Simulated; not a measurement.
All values below come from PBE-D3(BJ)/def2-TZVP run with an electronic-structure code. No frequencies were computed at this level; a stability line speaks of the orbitals, not of the geometry.

Input:
```yaml
crystal:
  periodic: [false, false, false]
  atoms:
    - { symbol: O, position_ang: [-1.834588, -0.417053, -0.061288] }
    - { symbol: In, position_ang: [0.031097, -0.864801, -0.740402] }
    - { symbol: O, position_ang: [1.291152, 0.46667, 0.120425] }
    - { symbol: H, position_ang: [-1.722527, 0.331501, 0.52575] }
    - { symbol: H, position_ang: [2.234865, 0.483683, -0.022903] }
basis:
  gaussian: { orbitals: def2-tzvp }
hamiltonian:
  xc: pbe
  dispersion: d3bj
relax:
  max_steps: 150
magnetization:
  spin_polarized: true
  initial_magnetization: 1
```

Output:

```
WARN dft: RAYON_NUM_THREADS=2 ignored (pool sized by the plan → 2); use --threads N
Functional definition: PBE
778 factors; their error is unknown
mean field evaluation 1: about -9280.9062 eV, gradient 7.1e1 eV
mean field evaluation 2: about -9050.2730 eV, gradient 1.9e2 eV
mean field evaluation 4: about -9296.8367 eV, gradient 2.0e1 eV
mean field evaluation 8: about -9298.4978 eV, gradient 1.6e-1 eV
mean field evaluation 16: about -9298.4882 eV, gradient 7.3e-4 eV
mean field -9298.48817798 eV, -341.7131377991 hartree, gradient 2.3e-5 eV, S^2 0.752342; 1 other end points of the search recorded, 0 dependent functions left out
reference -9298.48822792 eV, -341.7131396345 hartree; 20, 19 occupied and 104, 105 virtual orbitals, 778 factors
relax step   1: F+E_penalty+E_count = -9298.55090388 eV  Δ(F+E_penalty+E_count) = +0.000e0 eV  max|allowed force component| = 8.157e-1 eV/Å  Δτ_max = 0.0000 Å  (52 SCF iters, accepted)
these checks for a lower state are left out or cut short: starts, cluster_reference, orbital_swaps, neighbouring_geometries, increment
778 factors; their error is unknown
mean field evaluation 32: about -9298.5237 eV, gradient 1.4e-5 eV
mean field -9298.52371575 eV, -341.7144437882 hartree, gradient 1.4e-5 eV, S^2 0.752385; 0 other end points of the search recorded, 0 dependent functions left out
reference -9298.52376561 eV, -341.7144456203 hartree; 20, 19 occupied and 104, 105 virtual orbitals, 778 factors
relax step   2: F+E_penalty+E_count = -9298.58612876 eV  Δ(F+E_penalty+E_count) = -3.522e-2 eV  max|allowed force component| = 2.063e-1 eV/Å  Δτ_max = 0.0534 Å  (33 SCF iters, accepted)
these checks for a lower state are left out or cut short: starts, cluster_reference, orbital_swaps, neighbouring_geometries, increment
778 factors; their error is unknown
mean field -9298.52788642 eV, -341.7145970574 hartree, gradient 7.0e-6 eV, S^2 0.752471; 0 other end points of the search recorded, 0 dependent functions left out
reference -9298.52793651 eV, -341.7145988983 hartree; 20, 19 occupied and 104, 105 virtual orbitals, 778 factors
relax step   3: F+E_penalty+E_count = -9298.58951459 eV  Δ(F+E_penalty+E_count) = -3.386e-3 eV  max|allowed force component| = 8.644e-1 eV/Å  Δτ_max = 0.1190 Å  (33 SCF iters, accepted)
these checks for a lower state are left out or cut short: starts, cluster_reference, orbital_swaps, neighbouring_geometries, increment
778 factors; their error is unknown
mean field -9298.53830452 eV, -341.7149799153 hartree, gradient 1.6e-5 eV, S^2 0.752442; 0 other end points of the search recorded, 0 dependent functions left out
reference -9298.53835486 eV, -341.7149817655 hartree; 20, 19 occupied and 104, 105 virtual orbitals, 778 factors
relax step   4: F+E_penalty+E_count = -9298.59984853 eV  Δ(F+E_penalty+E_count) = -1.033e-2 eV  max|allowed force component| = 2.213e-1 eV/Å  Δτ_max = 0.0204 Å  (34 SCF iters, accepted)
these checks for a lower state are left out or cut short: starts, cluster_reference, orbital_swaps, neighbouring_geometries, increment
778 factors; their error is unknown
mean field -9298.53975780 eV, -341.7150333226 hartree, gradient 1.2e-5 eV, S^2 0.752414; 0 other end points of the search recorded, 0 dependent functions left out
reference -9298.53980795 eV, -341.7150351657 hartree; 20, 19 occupied and 104, 105 virtual orbitals, 778 factors
relax step   5: F+E_penalty+E_count = -9298.60154725 eV  Δ(F+E_penalty+E_count) = -1.699e-3 eV  max|allowed force component| = 4.845e-2 eV/Å  Δτ_max = 0.0291 Å  (36 SCF iters, accepted)
these checks for a lower state are left out or cut short: starts, cluster_reference, orbital_swaps, neighbouring_geometries, increment
778 factors; their error is unknown
mean field -9298.54008975 eV, -341.7150455216 hartree, gradient 2.5e-5 eV, S^2 0.752425; 0 other end points of the search recorded, 0 dependent functions left out
reference -9298.54013990 eV, -341.7150473646 hartree; 20, 19 occupied and 104, 105 virtual orbitals, 778 factors
relax step   6: F+E_penalty+E_count = -9298.60183290 eV  Δ(F+E_penalty+E_count) = -2.856e-4 eV  max|allowed force component| = 5.082e-3 eV/Å  Δτ_max = 0.0057 Å  (35 SCF iters, accepted)
778 factors; their error is unknown
mean field evaluation 64: about -9059.8387 eV, gradient 1.9e2 eV
mean field -9298.54008975 eV, -341.7150455216 hartree, gradient 6.8e-5 eV, S^2 0.752425; 2 other end points of the search recorded, 0 dependent functions left out
reference -9298.54013990 eV, -341.7150473645 hartree; 20, 19 occupied and 104, 105 virtual orbitals, 778 factors
Total energy: -9298.60188305 eV, -341.7173163832 hartree
Atom 0 at    -1.874407    -0.459883    -0.090130 Å, force    -0.000432     0.001449     0.001974 eV/Å
Atom 1 at     0.058635    -0.770639    -0.668330 Å, force    -0.005082    -0.000207     0.000145 eV/Å
Atom 2 at     1.384964     0.546520     0.171775 Å, force    -0.000078     0.002111     0.001389 eV/Å
Atom 3 at    -1.869986     0.299343     0.524790 Å, force     0.003524    -0.003223    -0.003565 eV/Å
Atom 4 at     2.300794     0.384659    -0.116523 Å, force     0.002068    -0.000130     0.000058 eV/Å
Dipole moment:     0.395225    -0.155990    -0.193075 e Å
```

Cost: about 30 core-seconds (a rough figure).
